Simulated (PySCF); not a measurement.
A species of formula C3H8GeSi has this rotational fingerprint, computed with PBE0-D3(BJ)/def2-SVP geometry optimisation, gas phase (PySCF):

- Rotational constants: A = 3243, B = 1596, C = 1149 MHz
- Dipole components: |μa| = 0.10 D, |μb| = 0.36 D, |μc| = 0.62 D
- Inertial defect: -32.65 u·Å²
- κ: -0.57

Question: Which structure is it? (One computed conformer of each.)
A. `C[SiH2]C#[C][GeH3]`
B. `[CH3][GeH2][C]#C[SiH3]`
C. `[CH:1]#[C:2][GeH2:3][CH2:4][SiH3:5]` with C2–Ge3–C4–Si5 60°
D. `C(C)#C[SiH2][GeH3]`
E. `[C](#C)[Ge@H]([CH3])[SiH3]`

Answer: C. It is C#[C][GeH2][CH2][SiH3], an asymmetric top, point group C1. The candidates at the same level (rigid rotor, commonest isotopes):

| SMILES | A (MHz) | B (MHz) | C (MHz) | μa (D) | μb (D) | μc (D) | Δ (u·Å²) | point group | rotor |
| --- | --- | --- | --- | --- | --- | --- | --- | --- | --- |
| [CH3][GeH2][C]#C[SiH3] | 8779 | 749.9 | 705.9 | 0.98 | 0.65 | 0.00 | -15.55 | near Cs | near-prolate asymmetric top |
| CC#C[SiH2][GeH3] | 5498 | 840.2 | 745.4 | 1.54 | 0.73 | 0.00 | -15.40 | near Cs | near-prolate asymmetric top |
| C#[C][GeH2][CH2][SiH3] | 3243 | 1596 | 1149 | 0.10 | 0.36 | 0.62 | -32.65 | C1 | asymmetric top |
| C[SiH2]C#[C][GeH3] | 10716 | 618.4 | 595.4 | 0.06 | 0.76 | 0.00 | -15.51 | Cs | near-prolate asymmetric top |
| C#[C][Ge@H]([CH3])[SiH3] | 3029 | 1906 | 1342 | 0.05 | 0.63 | 0.41 | -55.51 | C1 | asymmetric top |

`C#[C][Ge@H]([CH3])[SiH3]` has B 19 % too high; `C[SiH2]C#[C][GeH3]` has A 230 % too high; `[CH3][GeH2][C]#C[SiH3]` has A 171 % too high; `CC#C[SiH2][GeH3]` has A 70 % too high. No structure here is proved a minimum.

Timing: 5 timed runs behind this (PBE0-D3(BJ)/def2-SVP geometry optimisation; inputs of 13 atoms) needed 28 to 88 s of wall time each (median 55 s), on one thread of Arm Neoverse V1 or Arm Neoverse V2 (where recorded). Some hosts were shared with other jobs, which can slow a run.
